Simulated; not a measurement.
Pa4+, 87 electrons, occupied as [Rn] 5f1.

All-electron calculation, scalar-relativistic Kohn-Sham, PBE, spin-polarised, spherical densities, finite nucleus; open shells are filled with parallel spins first (spin-orbit coupling, left out, can overturn this in heavy ions); Fermi nuclear charge, rms radius 5.6995 fm. Program: a radial shooting solver on a logarithmic mesh with Libxc functionals.

Energy parts (hartree):
total: -27188.1191
kinetic: 31792.9564
electron-nucleus: -68541.5553
Hartree: 10021.7648
exchange-correlation: -461.2850

Orbitals (lengths in bohr, moments of r in powers of bohr; <r^-3> diverges for s and p1/2):
orbital  occ.  eigenvalue (hartree)       <r^4>  <r^-3>
1s down     1             -4149.972   2.077e-07       -
1s up       1             -4149.972   2.077e-07       -
2s up       1             -773.9361  0.00002860       -
2s down     1             -773.9360  0.00002860       -
2p up       3             -646.0461  0.00002573   45340
2p down     3             -646.0460  0.00002573   45340
3s up       1             -195.7222    0.001010       -
3s down     1             -195.7189    0.001010       -
3p up       3             -160.0956    0.001194   10950
3p down     3             -160.0922    0.001194   10950
3d up       5             -128.5513   0.0009209    1229
3d down     5             -128.5487   0.0009209    1229
4s up       1             -50.54655     0.02055       -
4s down     1             -50.54436     0.02055       -
4p up       3             -38.89521     0.02840    2861
4p down     3             -38.89340     0.02839    2860
4d up       5             -26.95471     0.03590   291.9
4d down     5             -26.95276     0.03590   291.9
4f up       7             -14.23495     0.04249   64.76
4f down     7             -14.23178     0.04246   64.76
5s up       1             -12.21912      0.3785       -
5s down     1             -12.20777      0.3776       -
5p up       3              -8.64100      0.6221   665.6
5p down     3              -8.62541      0.6203   667.1
5d up       5              -4.81608       1.290   55.07
5d down     5              -4.79561       1.287   55.25
6s up       1              -2.99862       8.296       -
6s down     1              -2.97571       8.358       -
6p up       3              -2.09146       17.19   120.8
6p down     3              -2.07313       17.40   119.6
5f up       1              -1.40659       9.510   5.630
5f down     0              -1.38404       9.746   5.612
6d up       0              -1.18691       59.47   7.349
6d down     0              -1.17594       60.57   7.224
7s up       0              -1.09929       152.1       -
7s down     0              -1.09213       153.6       -

The highest occupied level is 5f up at -38.275 eV. The electron density at the nucleus is 6.298e+06 e/bohr^3 (large components only). The spin density at the nucleus is -3.161 e/bohr^3 (1s 0.011, 2s -0.216, 3s -1.965, 4s 1.944, 5s -9.417, 6s 6.482).

The calculation behind this took 0.43 s on one thread (processor not recorded).
